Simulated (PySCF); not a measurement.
In(Cl)(OH)(OMe) (CH4ClInO2), SMILES [O]([In]([OH])[Cl])C.

Geometry: B3LYP-D3(BJ)/def2-SVP. The def2 effective core potentials stand for the cores of In; spin–orbit coupling is left out. Other conformers were not sampled.

Two levels are set side by side: TDA-PBE/def2-SVPD (PySCF) and TDA-LC-ωPBE/def2-SVPD (PySCF). Vertical, same geometry. The lowest singlet is HOMO→LUMO 100 % with PBE and HOMO→LUMO 87 % with the other functional; states are paired by order. Differences are taken from unrounded values.

```csv
quantity,TDA-LC-ωPBE,TDA-PBE,TDA-PBE minus TDA-LC-ωPBE
lowest singlet excitation (eV),5.03,3.24,-1.80
lowest triplet excitation (TDA) (eV),4.56,2.94,-1.62
first bright state (f over 0.05) (eV),5.78,4.11,-1.67
its oscillator strength,0.09,0.07,-0.02
```

A lower first singlet is the usual sign of a functional without exact exchange. Differences between two approximate levels are no errors against the true value.

Rough cost on one machine, each run with all the roots and properties that it gave: TDA-LC-ωPBE against TDA-PBE about 4 times.
